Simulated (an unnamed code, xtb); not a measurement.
One start relaxed at several levels (xtb for GFN2-xTB, else the unnamed code in def2-TZVP; the unnamed code runs unrestricted): C4H11Ge (intended: SMILES C[C](C)[CH2][GeH3]), torsions set: C1-C2-C4-Ge5 = 60 deg, C1-C2-C3-H9 = -60 deg.

```xyz
16

C     -1.1244    -0.4834     1.1437
C      0.1826    -0.5560     0.4412
C      1.4424    -0.5510     1.2296
C      0.2490    -0.4479    -1.0153
Ge    -0.4921     1.3160    -1.6841
H     -1.2159    -1.2769     1.8898
H     -1.9496    -0.5729     0.4393
H     -1.2374     0.4682     1.6795
H      1.5231     0.3651     1.8220
H      2.3230    -0.5875     0.5774
H      1.4908    -1.4080     1.8992
H      1.2783    -0.5077    -1.3720
H     -0.3360    -1.2267    -1.5067
H      0.2946     2.4817    -1.1634
H     -0.5310     1.4626    -3.1825
H     -1.8970     1.5245    -1.1975
```
Charge 0, spin multiplicity 2.

Bonds are judged by distance (1.2 times the sum of covalent radii, 1.32 for bridging hydrogen, 1.5 where pieces are held stiffly; atoms across a flat four-ring of two O, N, S or halogen bridges, and doubly bridged s-block atoms, are not joined).

The multiplicity alone is fixed; the levels may sit in different spatial states.

| level | first stationary point | lowering from it (kcal/mol) | final structure | point group | C–C bonds (Å) | C–Ge bonds (Å) | C–H bonds (Å) | lowest mode (cm⁻¹) | rough cost (core-s, shared machine) |
|---|---|---|---|---|---|---|---|---|---|
| GFN2-xTB | minimum | 0.0 | same bonds | Cs | 1.460 to 1.486 | 2.031 | 1.089 to 1.100 | 42 | - |
| PBE | minimum | 0.0 | same bonds | Cs | 1.476 to 1.493 | 2.020 | 1.101 to 1.111 | 62 | 1000 |
| B3LYP (VWN5) | minimum | 0.0 | same bonds | Cs | 1.478 to 1.494 | 2.015 | 1.093 to 1.103 | 63 | 2000 |

GFN2-xTB: This xTB method has no spin polarisation; the multiplicity only sets the occupations.
PBE, B3LYP (VWN5): At the end point <S²> = 0.75.
